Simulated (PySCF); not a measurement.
## Fm(81+): ionisation energy

Fm(81+) [Ar] 3d1 (2D) → Fm(82+) [Ar] (1S), as a difference of total energies. All numbers are calculated (PySCF 2.14, the spin-free X2C one-electron Hamiltonian (Gaussian nucleus), in an uncontracted even-tempered set (16 s from 30 bohr⁻², ratio 2.5; 13 p from 38 bohr⁻², ratio 2.5; 7 d from 38 bohr⁻², ratio 2.5; 4 f from 130 bohr⁻², ratio 2.7; 3 g from 200 bohr⁻², ratio 2.7)). Correlated levels: outer shells: [Ne] frozen; virtual orbitals above 40 to 60 times the deepest correlated orbital energy dropped. The calculations carry no spin-orbit coupling.

```csv
method,ionisation energy (eV)
UHF,11103.8
LDA,11103.0
PBE,11106.0
PBE0,11105.9
r2SCAN,11107.1
BLYP,11107.2
PW91,11107.4
MP2 (outer shells),11103.7
SCS-MP2 (outer shells),11103.7
```

A first-order spin-orbit estimate (lowest level to lowest level, LS coupling) adds 185.0 eV.

Breit and QED terms and the two-electron picture change are absent.

First order in ζ underestimates the shift of j = l − 1/2 levels at high Z.

For comparison: 11280 ± 160 eV (theoretical estimate listed by NIST; NIST Atomic Spectra Database, ionization energies).
